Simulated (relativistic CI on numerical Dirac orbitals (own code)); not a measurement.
## Calculated levels, Cm VI

Method of calculation: Dirac-Coulomb-Breit CI, KLI orbitals optimised for each configuration, a model potential for QED, valence Slater integrals scaled by 0.8 (own radial code, finite nucleus).

Configuration list (outside the closed core [Rn]): 5f5.

The lowest level is 5f5 6H°_5/2, with 60 % of that term; Hund's rules for 5f5 give 6H° with J = 5/2, in agreement.

| No. | Configuration | Term | J | E (cm⁻¹) | % | Next component (%) | Lifetime (s) |
| --- | --- | --- | --- | --- | --- | --- | --- |
| 1 | 5f5 | 6H° | 5/2 | 0.0 | 60 | 29 4G° |  |
| 2 | 5f5 | 6H° | 7/2 | 5188.7 | 77 | 18 4G° | 1.07e-01 |
| 3 | 5f5 | 6F° | 5/2 | 9482.4 | 39 | 19 4F° | 8.79e-02 |
| 4 | 5f5 | 6H° | 9/2 | 9545.6 | 83 | 8 4G° | 1.38e-01 |
| 5 | 5f5 | 6F° | 3/2 | 9896.1 | 62 | 21 4F° | 2.43e-01 |
| 6 | 5f5 | 6F° | 1/2 | 10633.3 | 78 | 18 4D° | 1.97e+01 |
| 7 | 5f5 | 6H° | 11/2 | 12969.1 | 76 | 12 4I° | 3.05e-01 |
| 8 | 5f5 | 6F° | 7/2 | 14056.2 | 62 | 19 4F° | 1.21e-01 |
| 9 | 5f5 | 6H° | 13/2 | 15574.6 | 60 | 23 4I° | 9.55e-01 |
| 10 | 5f5 | 4I° | 15/2 | 16171.0 | 24 | 23 6H° | 2.20e+02 |
| 11 | 5f5 | 6F° | 9/2 | 18089.6 | 69 | 12 4F° | 2.74e-01 |
| 12 | 5f5 | 6F° | 5/2 | 19387.7 | 41 | 18 2F° | 1.56e-02 |
| 13 | 5f5 | 4M° | 15/2 | 20948.2 | 39 | 35 6H° | 1.29e-01 |
| 14 | 5f5 | 6F° | 11/2 | 21599.7 | 58 | 23 4G° | 2.94e-01 |
| 15 | 5f5 | 4F° | 3/2 | 21824.0 | 70 | 24 6F° | 2.31e-02 |
| 16 | 5f5 | 4I° | 9/2 | 22864.0 | 61 | 20 2H° | 2.44e-02 |
| 17 | 5f5 | 4L° | 13/2 | 23129.7 | 46 | 20 4K° | 6.08e-02 |
| 18 | 5f5 | 4K° | 11/2 | 23232.0 | 48 | 17 4I° | 3.86e-02 |
| 19 | 5f5 | 4P° | 5/2 | 24282.7 | 32 | 22 6P° | 2.60e-02 |
| 20 | 5f5 | 4G° | 7/2 | 25162.8 | 44 | 18 6F° | 2.22e-02 |
| 21 | 5f5 | 4M° | 17/2 | 25949.1 | 65 | 17 4L° | 7.43e-02 |
| 22 | 5f5 | 2P° | 1/2 | 26719.1 | 67 | 16 4D° | 2.35e-02 |
| 23 | 5f5 | 6P° | 3/2 | 28299.1 | 48 | 36 4P° | 7.97e-02 |
| 24 | 5f5 | 4G° | 9/2 | 29212.6 | 48 | 30 4H° | 6.08e-02 |
| 25 | 5f5 | 4L° | 15/2 | 29361.8 | 46 | 30 4K° | 6.94e-02 |
| 26 | 5f5 | 4M° | 19/2 | 29940.3 | 61 | 17 2N° | 5.33e-01 |
| 27 | 5f5 | 4H° | 7/2 | 30422.2 | 37 | 35 2G° | 2.51e-02 |
| 28 | 5f5 | 4F° | 5/2 | 30655.5 | 53 | 27 4G° | 1.68e-02 |
| 29 | 5f5 | 4H° | 11/2 | 31107.8 | 36 | 19 4I° | 8.17e-02 |
| 30 | 5f5 | 4I° | 9/2 | 31222.8 | 25 | 22 2G° | 2.42e-02 |
| 31 | 5f5 | 4K° | 13/2 | 31401.3 | 49 | 22 4L° | 4.76e-02 |
| 32 | 5f5 | 4M° | 21/2 | 31715.3 | 51 | 37 2N° | 1.02e+01 |
| 33 | 5f5 | 2K° | 15/2 | 31833.1 | 28 | 23 6H° | 2.06e-02 |
| 34 | 5f5 | 4L° | 17/2 | 32622.7 | 37 | 34 2M° | 8.67e-01 |
| 35 | 5f5 | 4I° | 11/2 | 33342.5 | 52 | 27 4K° | 1.53e-02 |
| 36 | 5f5 | 4I° | 13/2 | 33516.8 | 44 | 28 2K° | 3.48e-02 |
| 37 | 5f5 | 4D° | 7/2 | 33540.8 | 43 | 31 6P° | 3.03e-02 |
| 38 | 5f5 | 6P° | 5/2 | 34156.8 | 34 | 19 2D° | 2.24e-02 |
| 39 | 5f5 | 4H° | 13/2 | 34572.8 | 31 | 19 2I° | 2.41e-02 |
| 40 | 5f5 | 4D° | 3/2 | 35405.1 | 43 | 11 2D° | 1.82e-02 |
| 41 | 5f5 | 4G° | 9/2 | 35856.1 | 23 | 21 4H° | 2.13e-02 |
| 42 | 5f5 | 4G° | 7/2 | 36145.0 | 51 | 19 4H° | 1.22e-02 |
| 43 | 5f5 | 4F° | 7/2 | 36557.4 | 45 | 19 4G° | 2.65e-02 |
| 44 | 5f5 | 4G° | 5/2 | 36816.4 | 65 | 16 2F° | 2.41e-02 |
| 45 | 5f5 | 4K° | 17/2 | 37282.2 | 55 | 23 4M° | 3.29e-02 |

Energies count from the lowest computed level; ° marks odd parity; lifetimes are radiative, by E1, M1, E2, M2 decay to levels of this space only.

The mean weight of the leading LS term, summed over parents, in these 45 levels is 50 %, and that of the leading jj configuration (from the same eigenvectors) 59 %.

One configuration and one scale for all Slater integrals: terms of lower spin can come out thousands of cm⁻¹ low, and their order can be wrong.

LS names give the leading component of a level, which can be under half, so a name can repeat, a term be missing and a line seem to break the LS rules.

Run time: the calculation behind this took 0.41 s (wall time) on one thread (processor not recorded).
